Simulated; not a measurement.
Task: Isoelectronic series with 20 electrons, all held in the configuration [Ar] 4s2, which need not be the ground one along the series. All-electron calculation, scalar-relativistic Kohn-Sham, r2SCAN, spin-polarised, spherical densities, finite nucleus; meta-GGA in the generalised Kohn-Sham scheme; Fermi nuclear charge, rms radius of each element as measured or else 0.836 A^(1/3) + 0.57 fm. Program: a radial shooting solver on a logarithmic mesh with Libxc functionals. Total energies (hartree) and orbital eigenvalues (eV):

ion,E (hartree),4s,3p,3s
Ca,-680.51084,-3.8318,-28.9530,-48.9346
V3+,-946.34516,-32.9923,-93.6321,-121.9461
Fe6+,-1258.90913,-79.9007,-188.4349,-225.5476
Cu9+,-1618.49006,-143.2644,-311.7645,-358.2152
Ge12+,-2025.52205,-222.7960,-463.2588,-519.7286
Br15+,-2480.53539,-318.4548,-642.8491,-710.2002
Sr18+,-2984.14337,-430.3073,-850.5909,-929.9001
Nb21+,-3537.04084,-558.4835,-1086.609,-1179.203
Ru24+,-4140.00677,-703.1592,-1351.077,-1458.567
Ag27+,-4793.91529,-864.5501,-1644.204,-1768.533
Sn30+,-5499.72705,-1042.908,-1966.232,-2109.714
I33+,-6258.51164,-1238.521,-2317.432,-2482.809
Ba36+,-7071.4491,-1451.715,-2698.105,-2888.604
Pr39+,-7939.8459,-1682.858,-3108.577,-3327.979
Sm42+,-8865.1034,-1932.355,-3549.203,-3801.904
Tb45+,-9848.8855,-2200.673,-4020.365,-4311.505
Er48+,-10892.8181,-2488.306,-4522.475,-4857.963
Lu51+,-11998.9180,-2795.833,-5055.973,-5442.679
W54+,-13169.3948,-3123.896,-5621.325,-6067.213
Ir57+,-14406.5391,-3473.192,-6219.035,-6733.251
Hg60+,-15712.9942,-3844.511,-6849.633,-7442.727
Rn66+,-18545.8029,-4656.845,-8211.790,-9000.894
Ac69+,-20079.6280,-5100.060,-8944.573,-9855.050

Estimate the row of Bi63+.

Result: E (hartree) -17091.7429; 4s -4238.746; 3p -7513.683; 3s -8197.830.

Time and hardware: 24 timed runs behind this took 0.15 to 0.2 s of wall time each (median 0.16 s), on one thread (processor not recorded).
